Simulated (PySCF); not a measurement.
## How methods differ on the ionisation energy of U(70+)

U(70+) [Ar] 3d4 (5D) → U(71+) [Ar] 3d3 (4F), as a difference of total energies. Computed with PySCF 2.14 in an even-tempered Gaussian basis (17 s from 23 bohr⁻², ratio 2.5; 13 p from 30 bohr⁻², ratio 2.5; 7 d from 30 bohr⁻², ratio 2.5; 4 f from 110 bohr⁻², ratio 2.7; 3 g from 160 bohr⁻², ratio 2.7), with the spin-free X2C one-electron Hamiltonian (Gaussian nucleus). Correlated levels: outer shells: [Ne] frozen; virtual orbitals above 40 to 60 times the deepest correlated orbital energy dropped. The calculations carry no spin-orbit coupling.

```json
{"method": "UHF", "ionisation energy (eV)": "8546.4"}
{"method": "LDA", "ionisation energy (eV)": "8543.6"}
{"method": "PBE0", "ionisation energy (eV)": "8544.0"}
{"method": "r2SCAN", "ionisation energy (eV)": "8542.7"}
{"method": "M06-L", "ionisation energy (eV)": "8545.7"}
{"method": "TPSSh", "ionisation energy (eV)": "8541.3"}
{"method": "MP2 (outer shells)", "ionisation energy (eV)": "8546.8"}
```

Task: Estimate what SCS-MP2 (outer shells) gives.

Result: 8546.3 eV, closest to UHF among the rows shown.

Task: Estimate what PBE gives.

Result: 8542.5 eV, closest to r2SCAN among the rows shown.

Spin-orbit coupling is strong in these open shells (close to jj coupling). The scalar numbers leave it out and a first-order estimate fails, so it can dominate the gap to the real levels.

Breit and QED terms and the two-electron picture change are absent.

For comparison: 8650 ± 60 eV (theoretical estimate listed by NIST; NIST Atomic Spectra Database, ionization energies).
